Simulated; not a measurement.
Reaction (cleavage of the B–Ge bond): `[BH2][GeH2][F]` + `CCN` → `BNCC` + `[F][GeH3]`

Program: an electronic-structure code. Geometries: PBE0-D4/def2-TZVP. ΔE: electronic, gas phase. CBS: MP2 limit from def2 TZ/QZ plus the TZ coupled-cluster correction, frozen cores. Functionals use def2-TZVPP. HSE06 is defined as in plane-wave codes. For Ge outer-core shells are correlated without core-valence functions, which leaves a few kJ/mol of doubt a bond. Scalar relativity is left out up to krypton. Each species was taken in one conformer, which may not be the lowest.

`[BH2][GeH2][F]`:

Cartesian coordinates in Å:
```
B -0.895 -0.338 -0.823
Ge 0.611 0.180 0.471
F -0.050 1.041 1.845
H -2.032 -0.059 -0.603
H -0.622 -0.935 -1.821
H 1.643 1.144 -0.145
H 1.345 -1.033 1.075
```

`CCN`:

```xyz
10

C    -1.054    0.063    0.188
C     0.390    0.520    0.047
N     1.344   -0.509   -0.331
H    -1.710    0.891    0.474
H    -1.145   -0.714    0.953
H    -1.427   -0.350   -0.754
H     0.730    0.961    0.989
H     0.451    1.321   -0.697
H     1.081   -0.924   -1.218
H     1.341   -1.259    0.350
```

`BNCC`:

Cartesian coordinates in Å:
```
B -0.977 0.494 -1.684
N 0.076 0.498 -0.787
C -0.001 0.360 0.652
C 0.702 -0.886 1.158
H -0.743 0.605 -2.853
H -2.095 0.379 -1.265
H 1.019 0.585 -1.135
H -1.059 0.334 0.919
H 0.428 1.247 1.133
H 1.762 -0.877 0.890
H 0.635 -0.954 2.246
H 0.254 -1.784 0.727
```

`[F][GeH3]`:

```xyz
5

F     1.242   -0.503    0.964
Ge   -0.069    0.028   -0.053
H     0.479    1.193   -0.886
H    -0.458   -1.178   -0.916
H    -1.196    0.461    0.892
```

Task: Is it downhill or uphill in electronic energy at CCSD(T)/CBS, and by how much? (Best estimate.)

Result: The calculation gave: Downhill: ΔE = -166.4 kJ/mol.

Task: What do these levels give: PBE-D4, r2SCANh-D4, HSE06-D4, r2SCAN, SCS-MP2/def2-TZVPP, CCSD/def2-TZVPP? (An estimate is asked.)

Result: Computed: PBE-D4 -170.0, r2SCANh-D4 -171.3, HSE06-D4 -168.9, r2SCAN -171.1, SCS-MP2/def2-TZVPP -172.9, CCSD/def2-TZVPP -167.1 kJ/mol.

Largest T1 diagnostic among the species: 0.012.

In def2-TZVPP, CCSD(T) changes the Hartree–Fock value by −5.5 kJ/mol (the triples alone add −2.6 kJ/mol) and MP2 changes it by −11.3 kJ/mol. At CCSD(T), def2-SVP lies −26.1 kJ/mol from the extrapolated value and def2-TZVPP −3.2 kJ/mol. Leaving LDA and LC-ωPBE aside and taking each functional with its dispersion term where it has one, the values, not all of them listed here, spread over 9.9 kJ/mol, from CAM-B3LYP-D4 to revPBE-D4. LDA lies −17.3 kJ/mol from PBE without D4.

Wall-clock times of runs on species here (5 to 12 atoms): revPBE-D4/def2-TZVPP single point (4 runs), 0.9 to 2.7 s each; LC-wPBE/def2-TZVPP single point, 1.9 s; CCSD(T)/def2-SVP single point (4 runs), 1.2 to 5 s each; HSE06-D4/def2-TZVPP single point (2 runs), 1.9 to 3.6 s each; PBE0-D4/def2-TZVP relaxation (4 runs), 7.5 to 28 s each; PBE0-D4/def2-TZVP vibrational analysis (4 runs), 36 s to 2.9 min each. They ran on 2 threads of Arm Neoverse V1 (where recorded). Some hosts were shared, and the program was a development build.
